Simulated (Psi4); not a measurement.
HF$_{2}$ (SMILES F.[F-]), charge -1, singlet, at a GFN2-xTB geometry (a gas-phase anion, which may not be bound at this level); WB97X/def2-SVP in Psi4 1.11.

The Psi4 input:
```
memory 2 GB

molecule {
-1 1
  F    -0.00000000   -0.00000000   -1.14069843
  H     0.00000000    0.00000000    0.00000000
  F     0.00000000    0.00000000    1.14069843
}

set basis def2-svp
set scf_type pk
set puream true
set d_convergence 1e-8
set dft_radial_points 99
set dft_spherical_points 590

energy('wb97x')
print_variables()
```

The log (banner, timings and long lists left out):

```
   => Loading Basis Set <=

    Name: DEF2-SVP
    Role: ORBITAL
    Keyword: BASIS

         ---------------------------------------------------------
                                   SCF
               by Justin Turney, Rob Parrish, Andy Simmonett
                          and Daniel G. A. Smith
                              RKS Reference
         ---------------------------------------------------------

  ==> Geometry <==

    Molecular point group: d2h
    Full point group: D_inf_h

    Geometry (in Angstrom), charge = -1, multiplicity = 1:

       Center              X                  Y                   Z               Mass
    ------------   -----------------  -----------------  -----------------  -----------------
         F            0.000000000000     0.000000000000    -1.140698430000    18.998403162730
         H            0.000000000000     0.000000000000     0.000000000000     1.007825032230
         F            0.000000000000     0.000000000000     1.140698430000    18.998403162730

  Running in d2h symmetry.

  Rotational constants: A = ************  B =      0.34096  C =      0.34096 [cm^-1]
  Rotational constants: A = ************  B =  10221.82441  C =  10221.82441 [MHz]
  Nuclear repulsion =   27.138519708662177

  Charge       = -1
  Multiplicity = 1
  Electrons    = 20
  Nalpha       = 10
  Nbeta        = 10

  ==> Algorithm <==

  SCF Algorithm Type is PK.
  DIIS enabled.
  MOM disabled.
  Fractional occupation disabled.
  Guess Type is SAD.
  Energy threshold   = 1.00e-06
  Density threshold  = 1.00e-08
  Integral threshold = 1.00e-12

  ==> Primary Basis <==

  Basis Set: DEF2-SVP
    Blend: DEF2-SVP
    Number of shells: 15
    Number of basis functions: 33
    Number of Cartesian functions: 35
    Spherical Harmonics?: true
    Max angular momentum: 2

  ==> DFT Potential <==

   => LibXC <=

    Version 7.1.2
    S. Lehtola, C. Steigemann, M. J. T. Oliveira, and M. A. L. Marques,  SoftwareX 7, 1–5 (2018) (10.1016/j.softx.2017.11.002)

   => Composite Functional: WB97X <=

    wB97X Hyb-GGA Exchange-Correlation Functional

    J.-D. Chai and M. Head-Gordon,  J. Chem. Phys. 128, 084106 (2008) (10.1063/1.2834918)

    Deriv               =              1
    GGA                 =           TRUE
    Meta                =          FALSE

    Exchange Hybrid     =           TRUE
    MP2 Hybrid          =          FALSE

   => Exchange-Correlation Functionals <=

    1.0000   wB97X range-separated functional

   => Exact (HF) Exchange <=

    0.8423            HF,LR [omega = 0.3000]
    0.1577               HF

   => LibXC Density Thresholds  <==

    XC_HYB_GGA_XC_WB97X:  1.00E-14

   => Molecular Quadrature <=

    Radial Scheme          =       TREUTLER
    Pruning Scheme         =           NONE
    Nuclear Scheme         =       TREUTLER

    Blocking Scheme        =         OCTREE
    BS radius alpha        =              1
    Pruning alpha          =              1
    Radial Points          =             99
    Spherical Points       =            590
    Total Points           =         170578
    Total Blocks           =           1291
    Max Points             =            256
    Max Functions          =             32
    Weights Tolerance      =       1.00E-15

  ==> Integral Setup <==

  Using in-core PK algorithm.
   Calculation information:
      Number of atoms:                   3
      Number of AO shells:              15
      Number of primitives:             29
      Number of atomic orbitals:        35
      Number of basis functions:        33

      Integral cutoff                 1.00e-12
      Number of threads:                 1

  Performing in-core PK
  Using 472923 doubles for integral storage.
  We computed 7069 shell quartets total.
  Whereas there are 7260 unique shell quartets.

  Computing range-separated integrals for PK
  We computed 7069 wK shell quartets total.
  Whereas there are 7260 wK unique shell quartets.

  ==> DiskJK: Disk-Based J/K Matrices <==

    J tasked:                  Yes
    K tasked:                  Yes
    wK tasked:                 Yes
    Omega:               3.000E-01
    Schwarz Cutoff:          1E-12

  Minimum eigenvalue in the overlap matrix is 4.7460784899E-02.
  Reciprocal condition number of the overlap matrix is 1.5683798633E-02.
    Using symmetric orthogonalization.

  ==> Pre-Iterations <==

  SCF Guess: Superposition of Atomic Densities via on-the-fly atomic UHF (no occupation information).

   -------------------------
    Irrep   Nso     Nmo
   -------------------------
     Ag         9       9
     B1g        1       1
     B2g        3       3
     B3g        3       3
     Au         1       1
     B1u        8       8
     B2u        4       4
     B3u        4       4
   -------------------------
    Total      33      33
   -------------------------

  ==> Iterations <==

                        Total Energy        Delta E     RMS |[F,P]|

   @RKS iter SAD:  -199.42438415010244   -1.99424e+02   0.00000e+00
   @RKS iter   1:  -199.98165874402613   -5.57275e-01   4.52522e-02 DIIS/ADIIS
   @RKS iter   2:  -200.01163998365877   -2.99812e-02   4.05057e-02 DIIS/ADIIS
   @RKS iter   3:  -200.10434164721912   -9.27017e-02   1.25710e-03 DIIS/ADIIS
   @RKS iter   4:  -200.10444312455436   -1.01477e-04   7.07204e-05 DIIS
   @RKS iter   5:  -200.10444363193494   -5.07381e-07   1.16461e-05 DIIS
   @RKS iter   6:  -200.10444364519748   -1.32625e-08   1.22323e-06 DIIS
   @RKS iter   7:  -200.10444364557191   -3.74428e-10   1.62798e-07 DIIS
   @RKS iter   8:  -200.10444364557875   -6.84963e-12   6.45081e-09 DIIS
  Energy and wave function converged.

  ==> Post-Iterations <==

   Electrons on quadrature grid:
      Ntotal   =   20.0000000098 ; deviation = 9.791e-09

    Orbital Energies [Eh]
    ---------------------

    Doubly Occupied:

       1Ag   -24.332776     1B1u  -24.332591     2Ag    -0.896651
       2B1u   -0.846293     3Ag    -0.292855     1B3u   -0.151526
       1B2u   -0.151526     1B2g   -0.129475     1B3g   -0.129475
       3B1u   -0.122732

    Virtual:

       4Ag     0.559212     5Ag     0.968318     2B3u    1.488268
       2B2u    1.488268     4B1u    1.533751     6Ag     1.598097
       2B2g    1.641635     2B3g    1.641635     5B1u    1.729258
       3B3u    1.969958     3B2u    1.969958     7Ag     2.274880
       6B1u    2.600948     3B3g    3.542009     3B2g    3.542009
       1B1g    3.567034     8Ag     3.567034     1Au     3.567079
       7B1u    3.567079     4B2u    3.871410     4B3u    3.871410
       9Ag     4.156020     8B1u    4.903123

    Final Occupation by Irrep:
             Ag   B1g   B2g   B3g    Au   B1u   B2u   B3u
    DOCC [     3,    0,    1,    1,    0,    3,    1,    1 ]
    NA   [     3,    0,    1,    1,    0,    3,    1,    1 ]
    NB   [     3,    0,    1,    1,    0,    3,    1,    1 ]

  @RKS Final Energy:  -200.10444364557875

   => Energetics <=

    Nuclear Repulsion Energy =             27.1385197086621766
    One-Electron Energy =                -341.2406847149070472
    Two-Electron Energy =                 129.6298124863593841
    DFT Exchange-Correlation Energy =     -15.6320911256932575
    Empirical Dispersion Energy =           0.0000000000000000
    VV10 Nonlocal Energy =                  0.0000000000000000
    Total Energy =                       -200.1044436455787547

Computation Completed

Properties will be evaluated at   0.000000,   0.000000,   0.000000 [a0]

Properties computed using the SCF density matrix

 Multipole Moments:

 ------------------------------------------------------------------------------------
     Multipole            Electronic (a.u.)      Nuclear  (a.u.)        Total (a.u.)
 ------------------------------------------------------------------------------------

 L = 1.  Multiply by 2.5417464519 to convert [e a0] to [Debye]
 Dipole X            :          0.0000000            0.0000000            0.0000000
 Dipole Y            :          0.0000000            0.0000000            0.0000000
 Dipole Z            :          0.0000000            0.0000000            0.0000000
 Magnitude           :                                                    0.0000000

 ------------------------------------------------------------------------------------

  Variable Map:
  ----------------------------------------------------------------------------
  "CURRENT ENERGY"              =>    -200.104443645579
  "CURRENT REFERENCE ENERGY"    =>    -200.104443645579
  "DD SOLVATION ENERGY"         =>       0.000000000000
  "DFT FUNCTIONAL TOTAL ENERGY" =>    -200.104443645579
  "DFT TOTAL ENERGY"            =>    -200.104443645579
  "DFT VV10 ENERGY"             =>       0.000000000000
  "DFT XC ENERGY"               =>     -15.632091125693
  "GRID ELECTRONS ALPHA"        =>      10.000000004896
  "GRID ELECTRONS BETA"         =>      10.000000004896
  "GRID ELECTRONS TOTAL"        =>      20.000000009791
  "NUCLEAR REPULSION ENERGY"    =>      27.138519708662
  "ONE-ELECTRON ENERGY"         =>    -341.240684714907
  "PCM POLARIZATION ENERGY"     =>       0.000000000000
  "PE ENERGY"                   =>       0.000000000000
  "SCF ITERATION ENERGY"        =>    -200.104443645579
  "SCF ITERATIONS"              =>       8.000000000000
  "SCF TOTAL ENERGY"            =>    -200.104443645579
  "TWO-ELECTRON ENERGY"         =>     129.629812486359
  "XC GRID RADIAL POINTS"       =>      99.000000000000
  "XC GRID SPHERICAL POINTS"    =>     590.000000000000
  "XC GRID TOTAL POINTS"        =>  170578.000000000000

  Array Variable Map:
  ----------------------------------------------------------------------------
  "CURRENT DIPOLE"              =>       0.000000000000 ... 0.000000000000 1 by 3
  "SCF DIPOLE"                  =>       0.000000000000 ... 0.000000000000 1 by 3
  "SCF TOTAL ENERGIES"          =>    -199.424384150102 ... -200.104443645579 1 by 9
```
